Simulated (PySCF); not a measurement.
B(H)(Cl)2(OH2) (BCl2H3O), SMILES ClBCl.O (of its parts, which are bonded in the computed structure), neutral, multiplicity 1. The structure is a stationary point at PBE-D3(BJ)/def2-SVP.

Computed with PBE-D3(BJ)/def2-SVP run with PySCF.

Harmonic wavenumbers (cm⁻¹): 218, 227, 253, 347, 538, 610, 631, 798, 877, 995, 1060, 1533, 2597, 3496, 3579. Rotational constants (GHz): 6.214, 2.804, 2.070; symmetry number 1.

### Question
Work out the zero-point energy and the ideal-gas rigid-rotor harmonic-oscillator thermochemistry at 298.15 K and 1 atm.

### Answer
ZPE = ½ Σ hcν = ½ × 17759 cm⁻¹ = 106.22 kJ/mol. H − E(el) = 122.97 kJ/mol. Entropy in J/(mol K): translation 166.27, rotation 111.26, vibration 36.43, total 313.96. G − E(el) = 29.37 kJ/mol. Cp = 83.67 J/(mol K).
